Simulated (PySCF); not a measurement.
# Steps of a relaxation of [La(CO3)]+

[La(CO3)]+ (singlet). PySCF 2.14.0, RKS PBE0, La lcecp-1-SVP with ECP46, O def2-SVP, C def2-SVP; non-relativistic Hamiltonian with scalar-relativistic core potentials where named; density fitting; no spin-orbit coupling. Origin of the start: template. Columns: position (Å) and force (eV/Å). Energies are counted from the last step; some of the 8 steps are shown. Forces carry noise of the integration grid, about 0.01 to 0.03 eV/Å.

Run from Python with OMP_NUM_THREADS=2. Where DIIS fails, smearing, a level shift and second-order steps follow.
It took 20 s on 2 threads of Arm Neoverse V2, on a shared host, from the converged density of the start.

```xyz
5
step 0  E = 2.315 eV
La    0.0000    0.0000   -0.8934     0.00    0.00    5.85
O     1.1000    0.0000    1.4182     0.49    0.00   -4.05
O    -1.1000    0.0000    1.4182    -0.49    0.00   -4.05
C     0.0000    0.0000    2.0982     0.00    0.00    5.51
O     0.0000    0.0000    3.3482     0.00    0.00   -3.25
```

```xyz
5
step 2  E = 0.216 eV
La    0.0000    0.0000   -0.5147     0.00    0.00   -2.04
O     1.0971    0.0000    1.2315     0.03    0.00    2.30
O    -1.0971    0.0000    1.2315    -0.03    0.00    2.30
C     0.0000    0.0000    2.1476     0.00    0.00   -4.61
O     0.0000    0.0000    3.2935     0.00    0.00    2.06
```

```xyz
5
step 5  E = 0.000 eV
La    0.0000    0.0000   -0.5427     0.00    0.00   -0.11
O     1.0984    0.0000    1.2737    -0.01    0.00    0.10
O    -1.0984    0.0000    1.2737     0.01    0.00    0.10
C     0.0000    0.0000    2.1043     0.00    0.00    0.08
O     0.0000    0.0000    3.2803     0.00    0.00   -0.17
```

Q: Where does the relaxation end?

A: It converges at step 7 in C2v:
```xyz
5
step 7  E = 0
La    0.0000    0.0000   -0.5450
O     1.0982    0.0000    1.2757
O    -1.0982    0.0000    1.2757
C     0.0000    0.0000    2.1042
O     0.0000    0.0000    3.2789
```

Q: How did the contacts change?

A: 
```csv
contact,start (Å),end (Å)
La1–O2 (CO3),2.560,2.126
```
